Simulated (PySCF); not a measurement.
Geometry (Å), atoms numbered from 1 in this order:
```xyz
29

In   -0.0793   -0.0955   -0.5477
N    -0.1852   -0.0260    1.8639
C     0.4402   -1.1762    2.5062
H    -1.1690    0.0498    2.1219
H     0.2565    0.8454    2.1550
H     0.3981   -1.1437    3.6083
H    -0.0555   -2.0962    2.1650
H     1.4932   -1.2362    2.1975
C     2.1164   -0.1983   -0.6730
C     2.6818    0.1761   -2.0396
H     2.4464   -1.2123   -0.3888
H     2.5220    0.4816    0.0983
H     3.7863    0.1455   -2.0698
H     2.3262   -0.5036   -2.8320
H     2.3840    1.1942   -2.3419
C    -0.9893    1.8842   -0.8706
C    -0.2311    3.0290   -0.2088
H    -2.0376    1.8597   -0.5258
H    -1.0428    2.0476   -1.9607
H    -0.6835    4.0189   -0.4024
H    -0.1898    2.9231    0.8905
H     0.8148    3.0831   -0.5543
C    -1.3326   -1.8896   -0.7695
C    -2.6051   -1.8660    0.0700
H    -0.7298   -2.7839   -0.5361
H    -1.5914   -1.9791   -1.8386
H    -3.2429   -2.7549   -0.0875
H    -2.3906   -1.8347    1.1535
H    -3.2297   -0.9846   -0.1526
```

Geometry: PBE0-D3(BJ)/def2-SVP; GIAO shifts from PySCF, gas phase, scalar relativity only through the core potential, averaged over equivalent atoms.

At PBE0/pcSseg-1 (def2-TZVP on In) (286 basis functions):
| atoms | δ (ppm) |
| --- | --- |
| N2 | 27.4 |
| C3 | 28.5 |
| C10/C17/C24 | 14.5 |
| C9/C16/C23 | 1.2 |
| H6/H7/H8 | 2.39 |
| H13/H14/H15/H20/H21/H22/H27/H28/H29 | 1.18 |
| H4/H5 | 1.04 |
| H11/H12/H18/H19/H25/H26 | 0.36 |

Referencing at the same level of theory: NH3 for ¹⁵N (265.67 ppm); ¹³C (184.41 ppm), ¹H (31.27 ppm) against TMS.

Task: Estimate the result of repeating the calculation with wB97X-D/pcSseg-1 (def2-TZVP on In).

Result: 
```tsv
atoms	δ at wB97X-D/pcSseg-1 (def2-TZVP on In)	change
N2	24.4	-3.0
C3	28.9	+0.4
C10/C17/C24	14.3	-0.2
C9/C16/C23	-0.6	-1.8
H6/H7/H8	2.39	+0.00
H13/H14/H15/H20/H21/H22/H27/H28/H29	1.14	-0.04
H4/H5	1.00	-0.04
H11/H12/H18/H19/H25/H26	0.28	-0.08
```

Referencing at the same level of theory: NH3 for ¹⁵N (263.98 ppm); ¹³C (184.54 ppm) and ¹H (31.38 ppm) vs TMS.

The largest change is at N2 (nitrogen bonded to C, In, 2 H). Cost: 286 basis functions. The order of the carbon signals is the same at both levels.

In is described by an effective core potential, so it has no shielding of its own here; spin–orbit effects on the atoms bonded to it, which can be large, are absent, and the values of these neighbours are rough. Experimental scales use liquid or dissolved standards, which lie at an offset from isolated NH3 (liquid NH3: subtract about 20 ppm).

Wall times with 29 atoms in the input: PBE0/pcSseg-1 In:def2-TZVP NMR shielding, 49 s; wB97X-D/pcSseg-1 In:def2-TZVP NMR shielding, 50 s. They ran on 2 threads of Intel Xeon 6975P-C. This isn't a like-for-like benchmark. The hosts were shared with other jobs, which can slow a run.
